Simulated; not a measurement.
Reactions of CH$_{3}$BO$_{3}$ (`O=CB(O)O`).

Computed with an electronic-structure code on PBE0-D4/def2-TZVP structures; ΔE is electronic, products minus reactants. CBS: MP2 limit from def2 TZ/QZ plus the TZ coupled-cluster correction, frozen cores. This one scheme is used for every species. DFT in def2-TZVPP. One conformer a species, not always the lowest.

```csv
reaction,CCSD(T)/CBS(def2) (kcal/mol)
`O=CB(O)O` + `OC[SiH2]O` → `O=CO[SiH2]CO` + `OBO`,-6.2
`O=CB(O)O` + `OB(O)O` → `OB(O)OB(O)O` + `C=O`,-25.0
`O=CB(O)O` + CH₃SH → `CSC=O` + `OBO`,-4.6
`O=CB(O)O` + H₂O → `OB(O)O` + `C=O`,?
`O=CB(O)O` + `C[SiH2]O` → `C[SiH2]OB(O)O` + `C=O`,-29.1
`O=CB(O)O` + `FC(F)(F)S` → `OB(O)SC(F)(F)F` + `C=O`,?
```

Fill in the missing values. (Best estimate.)

Computed: `O=CB(O)O` + H₂O → `OB(O)O` + `C=O`: -26.7 kcal/mol; `O=CB(O)O` + `FC(F)(F)S` → `OB(O)SC(F)(F)F` + `C=O`: -11.7 kcal/mol.

Largest T1 diagnostic: 0.016, for `CSC=O`.

Wall-clock times of runs on species here: PBE0-D4/def2-TZVP vibrational analysis (9 runs), 0.8 s to 3.9 min each. They ran on 2 to 4 threads of Arm Neoverse V1 or Intel Xeon 6975P-C (where recorded). Some shared hosts; development build.
